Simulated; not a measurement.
Computed with an electronic-structure code on PBE0-D4/def2-TZVP structures; ΔE is electronic, products minus reactants. CCSD(T)/CBS is the MP2 limit (def2-TZVPP, def2-QZVPP) plus CCSD(T) − MP2 in def2-TZVPP, frozen cores. DFT in def2-TZVPP. One conformer a species, not always the lowest.

`CC1(C)C=N1` + `[NH2][Al]([Cl])[Cl]` → `C[NH][Al]([Cl])[Cl]` + `CC1C=N1`  (substitution at a C–C bond)

`CC1(C)C=N1`:

```xyz
12

C     0.067    0.787   -1.145
C    -0.098   -0.222   -0.043
C     0.016    0.325    1.353
C     0.054   -1.636   -0.301
N    -1.151   -1.309   -0.265
H     1.062    1.241   -1.113
H    -0.068    0.329   -2.126
H    -0.666    1.593   -1.040
H     1.009    0.753    1.524
H    -0.156   -0.452    2.098
H    -0.717    1.122    1.513
H     0.647   -2.531   -0.455
```

`[NH2][Al]([Cl])[Cl]`:

```xyz
6

N     0.887    0.525    0.039
Al   -0.615   -0.364   -0.027
Cl   -2.225    0.388   -1.112
Cl   -0.799   -2.177    0.980
H     1.047    1.405   -0.422
H     1.705    0.223    0.542
```

`C[NH][Al]([Cl])[Cl]`:

Cartesian coordinates in Å:
```
C -0.870 -0.443 -0.911
N 0.294 0.269 -0.424
Al 0.883 0.402 1.217
Cl -0.132 -0.548 2.769
Cl 2.601 1.510 1.614
H -1.386 -0.927 -0.080
H -0.602 -1.226 -1.629
H -1.589 0.227 -1.396
H 0.801 0.735 -1.161
```

`CC1C=N1`:

Z-matrix (Å, degrees):
```
C
C 1 1.499
H 1 1.093 2 110.9
H 1 1.092 2 111.0 3 120.2
H 1 1.094 2 110.9 3 -119.6
C 2 1.443 1 123.2 3 -141.1
N 2 1.527 1 118.6 3 -82.8
H 2 1.089 1 115.5 3 58.5
H 6 1.084 2 152.6 1 -76.7
```

```csv
level,ΔE (kJ/mol)
r2SCAN-D4,57.1
PBE0-D4,54.2
ωB97X-V,53.9
PBE,51.3
PBE0,53.2
SCS-MP2/def2-TZVPP,56.2
HF/def2-QZVPP,49.8
SCS-MP2/def2-QZVPP,57.5
```

(1) What does CCSD(T)/CBS give? (Best estimate.)

Largest T1 diagnostic among the species: 0.011.

Answers

(1) The calculation gave: +58.0 kJ/mol. The listed levels differ from it by -0.9, -3.8, -4.1, -6.7, -4.8, -1.8, -8.2, -0.5 kJ/mol.

In def2-TZVPP, CCSD(T) changes the Hartree–Fock value by +6.4 kJ/mol (the triples alone add +0.9 kJ/mol) and MP2 changes it by +11.3 kJ/mol.

CCSD(T)/CBS has its own doubt, a few kJ/mol and more with outer-core shells, so smaller differences from it don't rank the levels.

Wall times of runs on species here (6 to 12 atoms): PBE0-D4/def2-TZVPP single point (4 runs), 1.9 to 3.2 s each; r2SCAN-D4/def2-TZVPP single point (4 runs), 3.3 to 6 s each; wB97X-V/def2-TZVPP single point (4 runs), 5.5 to 10 s each; PBE0-D4/def2-TZVP relaxation (4 runs), 16 to 23 s each; CCSD(T)/def2-TZVPP single point (4 runs), 22 s to 1.7 min each; PBE0-D4/def2-TZVP vibrational analysis (3 runs), 55 s to 1.8 min each. They ran on 2 to 4 threads of Arm Neoverse V1 or Arm Neoverse V2 (where recorded). Some hosts were shared, so the times are rough. The program was a development build.
